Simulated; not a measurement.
Values are calculated unless marked as measured or tabulated.
Valence configurations of the americium ion Am+ (all share [Rn]). Level of theory: scalar-relativistic Kohn-Sham, PBE, spin-polarised, spherical densities, point nucleus; open shells are filled with parallel spins first (spin-orbit coupling, left out, can overturn this in heavy ions) (a radial shooting solver on a logarithmic mesh with Libxc functionals). Energies are relative to 5f7 7s1; eigenvalues in eV for spin up.

| valence | E (eV) | moment (Bohr magnetons) | e(5f) | e(6d) | e(7p) | e(7s) |
|---|---|---|---|---|---|---|
| 5f7 7s1 | 0.000 | 8 | -10.011 | - | - | -9.478 |
| 5f6.5 7s1.5 | 1.297 | 7 | -12.428 | - | - | -10.036 |
| 5f6 7s2 | 3.356 | 6 | -14.987 | - | - | -10.563 |
| 5f6 7s1 7p1 | 7.018 | 8 | -16.375 | - | -6.988 | -11.808 |
| 5f5.5 7s2 7p0.5 | 8.547 | 6 | -18.394 | - | -6.780 | -11.757 |
| 5f7 7p1 | 4.140 | 8 | -11.490 | - | -6.181 | - |
| 5f8 | 4.209 | 6 | -5.926 | - | - | - |
| 5f6 6d1 7p1 | 8.459 | 8 | -15.002 | -9.595 | -6.534 | - |
| 5f6 7s0.5 7p1.5 | 9.427 | 8 | -17.079 | - | -7.346 | -12.162 |
| 5f6 6d1 7s1 | 3.902 | 8 | -13.539 | -8.536 | - | -10.295 |

NIST lists [Rn] 5f7 7s1 as the ground configuration; this level of theory agrees among the configurations tried. The energies are those of spherical high-spin densities, not of single terms.

Run times: 10 timed runs behind this took 0.58 to 0.84 s of wall time each (median 0.67 s), on one thread (processor not recorded).
